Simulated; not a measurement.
## One elementary step

Start structure (CH7Cl3Si2, closed shell), relaxed at PBE0-D4/def2-TZVP:

```json
{"atom": "Si1", "x (Å)": "-1.2577", "y (Å)": "-0.0061", "z (Å)": "-0.0264"}
{"atom": "Si2", "x (Å)": "0.2697", "y (Å)": "-1.4479", "z (Å)": "1.0007"}
{"atom": "Cl3", "x (Å)": "-2.6435", "y (Å)": "-1.1935", "z (Å)": "-0.9830"}
{"atom": "Cl4", "x (Å)": "-2.2223", "y (Å)": "1.0247", "z (Å)": "1.4740"}
{"atom": "C5", "x (Å)": "-0.5705", "y (Å)": "1.2074", "z (Å)": "-1.2432"}
{"atom": "H6", "x (Å)": "2.7464", "y (Å)": "0.3246", "z (Å)": "0.7849"}
{"atom": "Cl7", "x (Å)": "3.1590", "y (Å)": "0.9850", "z (Å)": "-0.2342"}
{"atom": "H8", "x (Å)": "1.0483", "y (Å)": "-2.1992", "z (Å)": "-0.0187"}
{"atom": "H9", "x (Å)": "1.2235", "y (Å)": "-0.6600", "z (Å)": "1.8361"}
{"atom": "H10", "x (Å)": "-0.4580", "y (Å)": "-2.3929", "z (Å)": "1.8839"}
{"atom": "H11", "x (Å)": "-0.0673", "y (Å)": "0.6804", "z (Å)": "-2.0570"}
{"atom": "H12", "x (Å)": "0.1521", "y (Å)": "1.8661", "z (Å)": "-0.7571"}
{"atom": "H13", "x (Å)": "-1.3797", "y (Å)": "1.8113", "z (Å)": "-1.6599"}
```

The step: CH₆Cl₂Si₂ ([CH3][Si]([SiH3])([Cl])[Cl]) + HCl → CH₄Cl₂Si ([CH3][SiH]([Cl])[Cl]) + SiH₃Cl ([SiH3][Cl]); bonds formed: Si1–H6, Si2–Cl7; bonds broken: Si1–Si2, H6–Cl7. Computed with an electronic-structure code (basis: def2-TZVPP and def2-QZVPP); correlated methods freeze the cores. Extrapolation: Hartree–Fock as exp(−7.88 √X), correlation as X^−2.97. Energies below are by CCSD(T) at an estimated basis limit (MP2 extrapolated from triple and quadruple zeta, plus CCSD(T) − MP2 in triple zeta).

(1) What are the electronic barrier and the energy of the step, from the start structure to the end structure? (Judge from chemistry; the value comes from the calculation.)

The T1 diagnostic stays at or below 0.012.

Answers

(1) Computed: Barrier 39.35 kcal/mol; step energy -23.56 kcal/mol (downhill); reverse barrier, their difference, 62.91 kcal/mol. Barrier and step energy count from the start structure, the reverse barrier from the end structure.

The saddle point: One imaginary mode of 770i cm⁻¹.
| pair | start (Å) | saddle (Å) | end (Å) |
| --- | --- | --- | --- |
| Si1–H6 | 4.10 | 1.72 | 1.48 |
| Si2–Cl7 | 3.97 | 2.65 | 2.06 |
| Si1–Si2 | 2.34 | 2.64 | 4.33 |
| H6–Cl7 | 1.28 | 1.77 | 3.33 |

Zero-point energy (harmonic, PBE0-D4): ZPE is 46.14 kcal/mol at the start and 46.15 kcal/mol at the saddle, so the barrier goes from 39.35 to 39.36 kcal/mol.

Labels in which every atom is bracketed show which atoms are joined, not bond orders.

For scale, one of the runs: CCSD(T)/def2-TZVPP, 339 basis functions, launched by `dft run in.yaml --threads 4 --pin off --events-out ev --progress --plain --max-ram 46080MiB --backend cuda --devices 0, --max-vram 37GiB`. Time: 11 s of wall clock on 4 CPU threads of an AMD EPYC 7R13 and a share of one NVIDIA H100; the host was shared. Peak host memory: 0.88 GiB.
